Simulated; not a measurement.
Calculated with an electronic-structure code (gas phase, PBE0-D4/def2-TZVP geometries, no zero-point term in ΔE). CBS: MP2 limit from def2 TZ/QZ plus the TZ coupled-cluster correction, frozen cores. This one scheme is used for every species. DFT in def2-TZVPP. For Ga outer-core shells are correlated without core-valence functions, which leaves a few kJ/mol of doubt a bond. Scalar relativity is left out up to krypton. One conformer a species, not always the lowest.

Consider the redistribution: `C[SiH2][GaH][Cl]` + `[F][Al]([F])[F]` → `C[SiH2][Al]([F])[F]` + `[F][GaH][Cl]`.

```
        level  ΔE (kJ/mol)
          PBE         77.7
HF/def2-QZVPP         88.6
```

Task: What does CCSD(T)/CBS give? (Estimate.)

Result: The calculation gave: +97.4 kJ/mol. The listed levels differ from it by -19.7, -8.8 kJ/mol.

Largest T1 diagnostic among the species: 0.013.

From PBE to PBE0 (25 % exact exchange), in def2-TZVPP and without D4, ΔE moves by +5.3 kJ/mol. The D4 term adds +3.7 kJ/mol with B3LYP and +1.9 kJ/mol with PBE0; it sums over pairs of atoms, weighted by their polarisabilities, and B3LYP, whose exchange is more repulsive, gets the larger term. In def2-TZVPP, CCSD(T) changes the Hartree–Fock value by +3.4 kJ/mol (the triples alone add −1.4 kJ/mol) and MP2 changes it by +9.0 kJ/mol.

B3LYP here is the variant with VWN-RPA as its local correlation; programs differ in this.

CCSD(T)/CBS has its own doubt, a few kJ/mol and more with outer-core shells, so smaller differences from it don't rank the levels.

Wall-clock times of runs on species here (4 to 10 atoms): PBE0-D4/def2-TZVPP single point (4 runs), 0.35 to 6 s each on 2 to 4 threads; PBE0-D4/def2-TZVP relaxation (4 runs), 1.9 s to 2.1 min each on 2 to 4 threads; CCSD(T)/def2-QZVPP single point, 22 s on 4 threads; PBE0-D4/def2-TZVP vibrational analysis (2 runs), 40 s to 4.2 min each on 2 threads. They ran on various AMD EPYC, Arm Neoverse and Intel Xeon processors (where recorded). Some hosts were shared, and the program was a development build.
